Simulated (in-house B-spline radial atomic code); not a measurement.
**One electron outside the 1s2 core: Hs CVI (Hs105+)**

Computed with a B-spline radial code for spherical atoms, no-pair Dirac-Coulomb Hamiltonian, finite nucleus. Rungs: frozen-core Dirac-Hartree-Fock (DHF); Brueckner orbitals from the second-order correlation potential; the same with the Coulomb interaction screened by the core and the hole-particle interaction summed; Breit and QED terms from differences of relaxed Dirac-Fock atoms, where computed. Partial waves beyond l = 6 are extrapolated. The tables show a selection of states; those near core-excited levels, with erratic corrections or far from their DHF start are never shown.

Command:
```bash
python run_mb.py task.json out
```
Settings (nuclear radius in fm, box in bohr, cutoff in hartree):
```
basis_form          2
Z                   108
core_configuration  1s2
rms_radius          5.96664
mass_number         269
speed_of_light      137.036
box_radius          1.992
lmax                6
intervals           55
virtual_cutoff      23328.0
```

Time taken, with all properties: 10 s on 1 thread of Intel(R) Xeon(R) 6975P-C, on a shared host.

Removal energies (eV):

```
state      DHF  second order  screened  Breit + QED    final
2s1/2  49810.4       49810.7   49810.7         -160  49650.9
2p1/2    49488       49489.2   49489.2         -157  49332.3
2p3/2  39836.6       39836.9   39836.9        -43.6  39793.3
3s1/2  20890.6             ?         ?            ?        ?
3p1/2  20811.4       20811.8   20811.8        -41.1  20770.7
3p3/2  17932.4       17932.5   17932.5        -14.7  17917.8
3d3/2  17909.4       17909.4   17909.4        -1.44    17908
3d5/2  17278.7             ?         ?            ?        ?
4s1/2  11271.4       11271.4   11271.4            -        -
4p1/2    11241       11241.1   11241.1            -        -
```

**Question.** What does correlation do to 3s1/2?

**Answer.** It adds 0.1059 eV to the removal energy in second order and 0.1062 eV with screening; Breit and QED add -43.9 eV, for a final 20846.8 eV.

**Question.** What does correlation do to 3d5/2?

**Answer.** It adds 0.02226 eV to the removal energy in second order and 0.02238 eV with screening; Breit and QED add -1.77 eV, for a final 17276.9 eV.

Electric-dipole lines from 2s1/2 (reduced matrix elements in atomic units, length form, static core polarisation, sign of DHF taken positive):

```
upper      DHF  + core polarisation  + Brueckner  λ (nm)   A (s⁻¹)
2p1/2  0.02815              0.02813      0.02813  3.8925  1.36e+10
```

Magnetic hyperfine constants per unit nuclear g factor (MHz, nucleus as a uniformly magnetised ball; they apply to isotopes with nuclear spin):

```
state        DHF  + core polarisation  + Brueckner
2s1/2  2.056e+08            2.076e+08    2.076e+08
2p1/2  8.126e+07            8.151e+07    8.152e+07
2p3/2  3.095e+06             2.95e+06     2.95e+06
3s1/2  6.009e+07            6.062e+07    6.062e+07
3p1/2  2.555e+07             2.56e+07     2.56e+07
3p3/2  1.002e+06               962700       962700
```
